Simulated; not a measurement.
Reactions of `[SiH3][SiH2][GeH2][GeH2][SiH2][GeH3]`.

Calculated with an electronic-structure code (gas phase, PBE0-D4/def2-TZVP geometries, no zero-point term in ΔE). CBS: MP2 limit from def2 TZ/QZ plus the TZ coupled-cluster correction, frozen cores. This one scheme is used for every species. For Ge outer-core shells are correlated without core-valence functions, which leaves a few kJ/mol of doubt a bond. Scalar relativity is left out up to krypton. Each species was taken in one conformer, which may not be the lowest.

(1) Order these by ΔE at CCSD(T)/CBS, lowest first. (Best estimate.)
A. `[SiH3][SiH2][GeH2][GeH2][SiH2][GeH3]` + `N#C[SiH3]` → `N#[C][GeH3]` + `[SiH3][SiH2][GeH2][GeH2][SiH2][SiH3]`
B. `[SiH3][SiH2][GeH2][GeH2][SiH2][GeH3]` + `CO[SiH](Cl)Cl` → `[SiH3][GeH2][GeH2][SiH2][GeH3]` + `CO[Si]([SiH3])(Cl)Cl`
C. `[SiH3][SiH2][GeH2][GeH2][SiH2][GeH3]` + `F[SiH2][SiH3]` → `F[SiH2][GeH3]` + `[SiH3][SiH2][GeH2][GeH2][SiH2][SiH3]`
D. `[SiH3][SiH2][GeH2][GeH2][SiH2][GeH3]` + `O[SiH2]S` → `O[SiH2]S[SiH2][SiH3]` + `[GeH3][SiH2][GeH2][GeH3]`
E. `[SiH3][SiH2][GeH2][GeH2][SiH2][GeH3]` + `O[SiH2]S` → `O[SiH2]S[SiH3]` + `[SiH3][GeH2][GeH2][SiH2][GeH3]`

Largest T1 diagnostic: 0.013, for `N#C[SiH3]`.

Answers

(1) E (-50.7 kJ/mol), D (-25.5 kJ/mol), C (+0.1 kJ/mol), B (+11.5 kJ/mol), A (+30.3 kJ/mol).

Wall times of runs on species here: PBE0-D4/def2-TZVP vibrational analysis (7 runs), 17 s to 5.2 min each. They ran on 2 to 4 threads of various AMD EPYC and Arm Neoverse processors (where recorded), plus one NVIDIA H100 GPU for one of the runs. Some shared hosts and GPUs; development build.
